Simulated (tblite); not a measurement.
C$_{4}$H$_{5}$Si, charge +1, singlet, geometry from GFN2-xTB (a state made from the parent by changing its charge); GFN1-xTB (tblite).

The tblite input:
```
$ tblite run mol.xyz --method gfn1 --charge 1 --spin 0 --spin-polarized --json tblite.json --no-restart

# file mol.xyz
10

C      0.21717987    -0.91449073    -0.59601318
C     -0.92228953    -1.40677613    -0.29209703
C     -1.35098049     0.04650264    -0.27540255
C     -0.59871483     1.03462980     0.25880565
Si     1.21657692     0.45676044     0.37111986
H     -1.56751775    -2.25784208    -0.31477728
H     -2.30619325     0.20480184    -0.76405178
H     -0.96352149     2.05258159     0.23580787
H      2.06567927     1.22453648    -0.52124723
H      1.66830616    -0.17791733     1.59683304
```

Q: Predict the main parts of the log of this tblite run.

A: 
```
xTB calculator
 | screened Coulomb repulsion
 | Coulomb electrostatics
 |  * isotropic Klopman-Ohno-Mataga-Nishimoto electrostatics
 |  * onsite third-order electrostatics
 | DFT-D3(BJ) dispersion correction
 | Interactions (1)
 | [1] spin polarization

halogen bonding energy    0.0000000000000E+00 Eh
repulsion energy          2.1479878963200E-01 Eh
dispersion energy        -3.5942202700023E-03 Eh
interaction energy        0.0000000000000E+00 Eh
number of electrons       2.4000000000000E+01 e
integral cutoff           2.8146159136829E+01 bohr

------------------------------------------------------------
  cycle        total energy    energy error   density error
------------------------------------------------------------
      1     -12.33910677390  -1.2550311E+01   4.0743358E-01
      2     -12.37427012738  -3.5163353E-02   2.3208499E-01
      3     -12.37014341537   4.1267120E-03   6.4779609E-02
      4     -12.37633857735  -6.1951620E-03   1.2368606E-02
      5     -12.37669042968  -3.5185232E-04   4.2281296E-03
      6     -12.37670658798  -1.6158300E-05   1.3230538E-03
      7     -12.37671244034  -5.8523666E-06   2.7704566E-04
      8     -12.37671267119  -2.3084200E-07   1.0515522E-04
      9     -12.37671270373  -3.2546371E-08   4.5306257E-05
     10     -12.37671271287  -9.1320675E-09   2.4298208E-05
     11     -12.37671271654  -3.6788546E-09   1.2003141E-06
------------------------------------------------------------

electronic energy        -1.2587917285906E+01 Eh
total energy             -1.2376712716544E+01 Eh

Post processing:
 | Mayer-Wiberg bond orders

[Info] JSON dump of results written to 'tblite.json'
```
